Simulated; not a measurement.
The mendelevium ion Md47+, configuration [Kr] 4d10 4f8. Method: non-relativistic Kohn-Sham, LDA (Slater exchange, Perdew-Wang correlation), spin-unpolarised, spherical densities, point nucleus; relativity is left out, which matters for an element this heavy; computed with a radial shooting solver on a logarithmic mesh with Libxc functionals.

Unscreened Slater integrals over Kohn-Sham orbitals (cm^-1).

| integral | value |
|---|---|
| F0(4f,4f) | 735670 |
| F2(4f,4f) | 394370 |
| F4(4f,4f) | 258580 |
| F6(4f,4f) | 189590 |
| F0(4f,4d) | 691270 |
| F2(4f,4d) | 343240 |
| F4(4f,4d) | 222080 |
| G1(4f,4d) | 342050 |
| G3(4f,4d) | 238660 |
| G5(4f,4d) | 176150 |
| F0(4f,4p) | 675640 |
| F2(4f,4p) | 334100 |
| G2(4f,4p) | 246440 |
| G4(4f,4p) | 184540 |
| F0(4f,4s) | 670610 |
| G3(4f,4s) | 203830 |
| F0(4d,4d) | 665800 |
| F2(4d,4d) | 340840 |
| F4(4d,4d) | 232030 |
| F0(4d,4p) | 652110 |
| F2(4d,4p) | 334520 |
| G1(4d,4p) | 405250 |
| G3(4d,4p) | 262240 |
| F0(4d,4s) | 647370 |
| G2(4d,4s) | 307640 |
| F0(4p,4p) | 641510 |
| F2(4p,4p) | 335960 |
| F0(4p,4s) | 637150 |
| G1(4p,4s) | 429330 |
| F0(4s,4s) | 633330 |

Derived for the open shells (J is the average intra-shell exchange parameter used in DFT+U). 4f: F4/F2 = 0.656, F6/F2 = 0.481, J = (286 F2 + 195 F4 + 250 F6)/6435 = 32730 cm^-1.

The run behind this took 0.08 s of wall time on one thread (processor not recorded).
